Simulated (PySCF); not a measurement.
Molecule: [BF3(PMe3)], C₃H₉BF₃P.

Molfile (atoms numbered from 1):
```
C3H9BF3P
     RDKit          3D

 17 16  0  0  0  0  0  0  0  0999 V2000
   -1.4520   -0.2484   -1.0523 C   0  0  0  0  0  0  0  0  0  0  0  0
    0.0023    0.0063    0.0029 P   0  0  0  0  0  0  0  0  0  0  0  0
    0.5680    1.7067   -0.2861 C   0  0  0  0  0  0  0  0  0  0  0  0
   -0.5817   -0.0659    1.7199 C   0  0  0  0  0  0  0  0  0  0  0  0
    1.4633   -1.3913   -0.3769 B   0  0  0  0  0  0  0  0  0  0  0  0
    1.7302   -1.2486   -1.7165 F   0  0  0  0  0  0  0  0  0  0  0  0
    2.5089   -1.0433    0.4419 F   0  0  0  0  0  0  0  0  0  0  0  0
    0.8743   -2.5895   -0.0508 F   0  0  0  0  0  0  0  0  0  0  0  0
   -2.2454    0.4880   -0.8580 H   0  0  0  0  0  0  0  0  0  0  0  0
   -1.8341   -1.2640   -0.8742 H   0  0  0  0  0  0  0  0  0  0  0  0
   -1.1327   -0.1858   -2.1026 H   0  0  0  0  0  0  0  0  0  0  0  0
    1.4377    1.8970    0.3595 H   0  0  0  0  0  0  0  0  0  0  0  0
   -0.2171    2.4492   -0.0814 H   0  0  0  0  0  0  0  0  0  0  0  0
    0.8967    1.7908   -1.3320 H   0  0  0  0  0  0  0  0  0  0  0  0
    0.2741    0.1141    2.3862 H   0  0  0  0  0  0  0  0  0  0  0  0
   -0.9554   -1.0818    1.9137 H   0  0  0  0  0  0  0  0  0  0  0  0
   -1.3744    0.6687    1.9236 H   0  0  0  0  0  0  0  0  0  0  0  0
  1  2  1  0
  2  3  1  0
  2  4  1  0
  2  5  1  0
  5  6  1  0
  5  7  1  0
  5  8  1  0
  1  9  1  0
  1 10  1  0
  1 11  1  0
  3 12  1  0
  3 13  1  0
  3 14  1  0
  4 15  1  0
  4 16  1  0
  4 17  1  0
M  CHG  2   2   1   5  -1
M  END
```

Geometry PBE0-D3(BJ)/def2-SVP throughout; GIAO in PySCF, gas phase, one conformer, non-relativistic; equivalent atoms averaged; basis pcSseg-1.

Task: How do the absolute shieldings σ depend on the functional? (ppm; last column core-seconds on 1 thread of an Arm Neoverse V1, shared host; the GGAs took longer than the global hybrids here, which isn't the general rule, and the cause wasn't traced)

Result: 
```
functional                    kind  C1/C3/C4     P2     B5  F6/F7/F8  H9/H10/H11/H12/H13/H14/H15/H16/H17  core-s
      BLYP                     GGA     166.2  332.0   94.0     308.8                               30.27      35
       KT2                     GGA     174.5  388.2  100.9     307.3                               30.07      37
     B97-D                     GGA     170.1  355.0   99.2     317.5                               30.27      35
  mPW1PW91           global hybrid     175.6  369.9  101.9     324.9                               30.18      25
   wB97X-D  range-separated hybrid     176.8  370.7  102.8     328.8                               30.26      37
   LC-wPBE  range-separated hybrid     181.6  384.4  102.9     331.4                               30.22      45
```

Task: Which nucleus moves most, in ppm?

Result: P2 (phosphorus bonded to 3 C, B): from 332.0 ppm with BLYP to 388.2 ppm with KT2. The smallest spread is 0.20 ppm, at H9/H10/H11/H12/H13/H14/H15/H16/H17. Proton shifts span only some 12 ppm, so a few tenths of a ppm matter as much there as several ppm in carbon.
